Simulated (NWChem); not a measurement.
System: C$_{2}$H$_{6}$O$_{2}$Si; SMILES O[C@H]1CO[SiH2]1

Input file for NWChem:

```
start job
memory heap 200 mb stack 900 mb global 1100 mb
geometry units angstroms noautosym nocenter noautoz
  O      0.266927    -1.932034     0.331713
  C      0.024916    -0.810768    -0.478479
  C     -1.284372    -0.101898    -0.062510
  O     -0.844235     1.225557     0.262731
  Si     0.788834     0.882748    -0.011365
  H      1.132943    -2.287635     0.109527
  H      0.027745    -1.065878    -1.555703
  H     -2.047086    -0.063737    -0.858598
  H     -1.713492    -0.610268     0.817981
  H      1.406791     1.741963    -1.066747
  H      1.656712     0.907147     1.204342
end
basis spherical
  * library 6-31g*
end
dft
  xc hfexch
  iterations 150
  mulliken
end
task dft energy
esp
  recalculate
  probe 0.07
  range 0.3
  factor 1.0
  spacing 0.02
end
task esp
```

Parts of the log:

```
             Northwest Computational Chemistry Package (NWChem) 7.3.0
             --------------------------------------------------------

                             Geometry "geometry" -> ""
                             -------------------------

 Output coordinates in angstroms (scale by  1.889725989 to convert to a.u.)

  No.       Tag          Charge          X              Y              Z
 ---- ---------------- ---------- -------------- -------------- --------------
    1 O                    8.0000     0.26692700    -1.93203400     0.33171300
    2 C                    6.0000     0.02491600    -0.81076800    -0.47847900
    3 C                    6.0000    -1.28437200    -0.10189800    -0.06251000
    4 O                    8.0000    -0.84423500     1.22555700     0.26273100
    5 Si                  14.0000     0.78883400     0.88274800    -0.01136500
    6 H                    1.0000     1.13294300    -2.28763500     0.10952700
    7 H                    1.0000     0.02774500    -1.06587800    -1.55570300
    8 H                    1.0000    -2.04708600    -0.06373700    -0.85859800
    9 H                    1.0000    -1.71349200    -0.61026800     0.81798100
   10 H                    1.0000     1.40679100     1.74196300    -1.06674700
   11 H                    1.0000     1.65671200     0.90714700     1.20434200

 Effective nuclear repulsion energy (a.u.)     241.2024762350

  xc_inp: hfexch multiplicative factor not found.

                                 NWChem DFT Module
                                 -----------------

 Summary of "ao basis" -> "ao basis" (spherical)
 ------------------------------------------------------------------------------
       Tag                 Description            Shells   Functions and Types
 ---------------- ------------------------------  ------  ---------------------
 O                           6-31g*                  6       14   3s2p1d
 C                           6-31g*                  6       14   3s2p1d
 Si                          6-31g*                  8       18   4s3p1d
 H                           6-31g*                  2        2   2s

            General Information
            -------------------
          SCF calculation type: DFT
          Wavefunction type:  closed shell.
          No. of atoms     :    11
          No. of electrons :    48
           Alpha electrons :    24
            Beta electrons :    24
          Charge           :     0
          Spin multiplicity:     1
          Use of symmetry is: off; symmetry adaption is: off
          Maximum number of iterations: 150
          AO basis - number of functions:    86
                     number of shells:    44
          Convergence on energy requested:  1.00D-06
          Convergence on density requested:  1.00D-05
          Convergence on gradient requested:  5.00D-04

              XC Information
              --------------
                     Hartree-Fock (Exact) Exchange  1.000

      Superposition of Atomic Density Guess
      -------------------------------------

 Sum of atomic energies:        -516.63591552

      Non-variational initial energy
      ------------------------------

 Total energy =    -519.046072
 1-e energy   =   -1190.564517
 2-e energy   =     430.315969
 HOMO         =      -0.274597
 LUMO         =       0.023108

     ---------------------------------------------
      Total Density - Mulliken Population Analysis
     ---------------------------------------------

    Atom       Charge   Shell Charges
 -----------   ------   -------------------------------------------------------
    1 O    8     8.87   2.00  0.93  3.06  0.93  1.93  0.02
    2 C    6     6.04   2.00  0.70  1.79  0.58  0.92  0.06
    3 C    6     6.02   2.00  0.69  1.77  0.59  0.91  0.06
    4 O    8     8.90   2.00  0.94  3.10  0.94  1.91  0.02
    5 Si  14    13.15   2.00  2.00  5.97  0.94  1.44  0.28  0.34  0.17
    6 H    1     0.47   0.36  0.10
    7 H    1     0.80   0.47  0.33
    8 H    1     0.80   0.48  0.32
    9 H    1     0.80   0.48  0.33
   10 H    1     1.08   0.47  0.61
   11 H    1     1.08   0.47  0.61

   convergence    iter        energy       DeltaE   RMS-Dens  Diis-err
 ---------------- ----- ----------------- --------- --------- ---------
 d= 0,ls=0.0,diis     1   -517.7433306668 -7.59D+02  8.10D-03  7.73D-01
 d= 0,ls=0.0,diis     2   -517.8176607992 -7.43D-02  3.29D-03  2.55D-01
 d= 0,ls=0.0,diis     3   -517.8419509533 -2.43D-02  9.46D-04  8.59D-03
 d= 0,ls=0.0,diis     4   -517.8432865786 -1.34D-03  2.09D-04  2.52D-04
 d= 0,ls=0.0,diis     5   -517.8433283826 -4.18D-05  5.86D-05  3.72D-05
  Resetting Diis
 d= 0,ls=0.0,diis     6   -517.8433332142 -4.83D-06  2.57D-05  2.05D-06
 d= 0,ls=0.0,diis     7   -517.8433337535 -5.39D-07  4.68D-06  1.20D-07

         Total DFT energy =     -517.843333753533
      One electron energy =    -1194.005890181940
           Coulomb energy =      484.424834235081
    Exchange-Corr. energy =      -49.464754041707
 Nuclear repulsion energy =      241.202476235033

 Numeric. integr. density =        0.000000000000

                       DFT Final Molecular Orbital Analysis
                       ------------------------------------

 Vector   22  Occ=2.000000D+00  E=-4.551100D-01
              MO Center= -4.3D-01, -1.1D-01, -5.1D-02, r^2= 3.1D+00
   Bfn.  Coefficient  Atom+Function         Bfn.  Coefficient  Atom+Function
  ----- ------------  ---------------      ----- ------------  ---------------
    45      0.277625   4 O  px               31     -0.237362   3 C  px
    46     -0.238518   4 O  py                5      0.214154   1 O  pz
    17      0.214270   2 C  px               49      0.213353   4 O  px
    50     -0.196052   4 O  py               19     -0.177391   2 C  pz
     9      0.174455   1 O  pz               78      0.144575   7 H  s

 Vector   23  Occ=2.000000D+00  E=-4.279899D-01
              MO Center= -4.1D-01,  7.8D-01,  9.4D-02, r^2= 3.1D+00
   Bfn.  Coefficient  Atom+Function         Bfn.  Coefficient  Atom+Function
  ----- ------------  ---------------      ----- ------------  ---------------
    47      0.448064   4 O  pz               51      0.384910   4 O  pz
    84      0.243482  10 H  s                86     -0.207494  11 H  s
    33     -0.203801   3 C  pz               82     -0.173930   9 H  s
    81     -0.157949   9 H  s                83      0.141601  10 H  s
    80      0.124347   8 H  s                65     -0.112274   5 Si pz

 Vector   24  Occ=2.000000D+00  E=-3.885910D-01
              MO Center=  2.3D-01, -5.5D-01, -1.7D-01, r^2= 2.7D+00
   Bfn.  Coefficient  Atom+Function         Bfn.  Coefficient  Atom+Function
  ----- ------------  ---------------      ----- ------------  ---------------
    64      0.297572   5 Si py               17     -0.263992   2 C  px
     4      0.230602   1 O  py               18     -0.215331   2 C  py
     8      0.212205   1 O  py                3      0.204347   1 O  px
    21     -0.204866   2 C  px                7      0.186445   1 O  px
    20     -0.160721   2 C  s                 5      0.155309   1 O  pz

 Vector   25  Occ=0.000000D+00  E= 1.143372D-01
              MO Center=  1.1D+00,  7.0D-01, -5.7D-02, r^2= 4.6D+00
   Bfn.  Coefficient  Atom+Function         Bfn.  Coefficient  Atom+Function
  ----- ------------  ---------------      ----- ------------  ---------------
    68      0.788794   5 Si py               67     -0.652387   5 Si px
    20      0.602732   2 C  s                48     -0.434849   4 O  s
    66     -0.349713   5 Si s                69      0.326045   5 Si pz
    22      0.267971   2 C  py               34     -0.206684   3 C  s
     6      0.191941   1 O  s                76     -0.177843   6 H  s

 Vector   26  Occ=0.000000D+00  E= 1.738185D-01
              MO Center=  1.1D+00,  1.2D+00, -1.3D-01, r^2= 5.1D+00
   Bfn.  Coefficient  Atom+Function         Bfn.  Coefficient  Atom+Function
  ----- ------------  ---------------      ----- ------------  ---------------
    67      1.454349   5 Si px               68      1.021021   5 Si py
    34      0.828742   3 C  s                20      0.798223   2 C  s
    86     -0.708605  11 H  s                84     -0.519932  10 H  s
    69      0.399076   5 Si pz               21      0.316546   2 C  px
    48      0.229527   4 O  s                78     -0.161665   7 H  s

 Vector   27  Occ=0.000000D+00  E= 2.079658D-01
              MO Center=  6.3D-01, -8.2D-01,  1.7D-02, r^2= 5.1D+00
   Bfn.  Coefficient  Atom+Function         Bfn.  Coefficient  Atom+Function
  ----- ------------  ---------------      ----- ------------  ---------------
    76     -0.878288   6 H  s                 6      0.838541   1 O  s
    69     -0.777942   5 Si pz               86      0.617231  11 H  s
    78     -0.571116   7 H  s                84     -0.441420  10 H  s
    80     -0.390845   8 H  s                23     -0.383247   2 C  pz
    66     -0.350574   5 Si s                 7      0.298276   1 O  px

     ---------------------------------------------
      Total Density - Mulliken Population Analysis
     ---------------------------------------------

    Atom       Charge   Shell Charges
 -----------   ------   -------------------------------------------------------
    1 O    8     8.77   2.00  0.89  2.89  1.00  1.95  0.03
    2 C    6     6.10   2.00  0.65  1.95  0.57  0.87  0.07
    3 C    6     6.00   2.00  0.65  1.95  0.57  0.76  0.08
    4 O    8     8.78   2.00  0.88  2.88  1.02  1.98  0.03
    5 Si  14    13.02   2.00  2.00  5.98  0.89  1.62  0.14  0.13  0.27
    6 H    1     0.55   0.46  0.08
    7 H    1     0.83   0.53  0.30
    8 H    1     0.83   0.53  0.30
    9 H    1     0.81   0.53  0.28
   10 H    1     1.16   0.50  0.66
   11 H    1     1.16   0.50  0.66

     -------------------------------------------
      Total Density - Lowdin Population Analysis
     -------------------------------------------

    Atom       Charge   Shell Charges
 -----------   ------   -------------------------------------------------------
    1 O    8     8.45   1.99  0.85  2.78  0.70  2.08  0.05
    2 C    6     6.19   1.99  0.53  1.81  0.42  1.30  0.14
    3 C    6     6.06   1.99  0.53  1.78  0.41  1.20  0.15
    4 O    8     8.48   1.99  0.85  2.77  0.70  2.11  0.04
    5 Si  14    13.37   2.00  1.98  5.89  0.63  1.51  0.36  0.65  0.37
    6 H    1     0.67   0.45  0.22
    7 H    1     0.88   0.51  0.37
    8 H    1     0.88   0.51  0.37
    9 H    1     0.87   0.51  0.36
   10 H    1     1.08   0.51  0.58
   11 H    1     1.08   0.51  0.57

     Multipole analysis of the density
     ---------------------------------

     L   x y z        total         alpha         beta         nuclear
     -   - - -        -----         -----         ----         -------
     0   0 0 0     -0.000000    -24.000000    -24.000000     48.000000

     1   1 0 0      0.829972      1.046071      1.046071     -1.262169
     1   0 1 0     -0.464110     -0.092453     -0.092453     -0.279203
     1   0 0 1     -0.668792     -0.335634     -0.335634      0.002476

     2   2 0 0    -25.803765    -80.787072    -80.787072    135.770379
     2   1 1 0     -0.460312     -1.155339     -1.155339      1.850367
     2   1 0 1      0.267552     -0.134177     -0.134177      0.535905
     2   0 2 0    -30.241926   -135.460397   -135.460397    240.678867
     2   0 1 1      1.183633      0.820874      0.820874     -0.458115
     2   0 0 2    -28.336575    -30.699236    -30.699236     33.061896

                     NWChem Electrostatic Potential Fit Module
                     -----------------------------------------

 Atom parameters

 Number of atoms is                                   11
 Number of basis functions is                         86

 Grid parameters

 Maximum number of grid points is                  43069
 Number of grid points is                          43068
 Grid range                                     0.300000 nm
 Grid spacing                                   0.020000 nm
 Probe radius                                   0.070000 nm
 Atom radius factor                             1.000000

 Atomic radii

    1    0.100000
    6    0.147000
    8    0.136000
   14    0.187000
 FASTESP  F
  using M.O. file = ./job.movecs

    Atom              Coordinates                           Charge

                                                  ESP

    1 O     0.026693   -0.193203    0.033171   -0.637920
    2 C     0.002492   -0.081077   -0.047848    0.023935
    3 C    -0.128437   -0.010190   -0.006251    0.411095
    4 O    -0.084424    0.122556    0.026273   -0.596273
    5 Si    0.078883    0.088275   -0.001137    0.729986
    6 H     0.113294   -0.228764    0.010953    0.394867
    7 H     0.002775   -0.106588   -0.155570    0.012554
    8 H    -0.204709   -0.006374   -0.085860   -0.043551
    9 H    -0.171349   -0.061027    0.081798    0.009600
   10 H     0.140679    0.174196   -0.106675   -0.161169
   11 H     0.165671    0.090715    0.120434   -0.143123
                                            ------------
                                               -0.000000

 Dipole moment                                  1.151644

 Quadrupole moment Qxx                          7.181745
                   Qyy                         -8.205472
                   Qzz                          1.023727

 RMS deviation kJ/mol                           0.064372

 RRMS %                                        25.232072
```

Level: Hartree-Fock/6-31G* (spherical d). Coordinates come from a PBE0/def2-SVP optimisation.
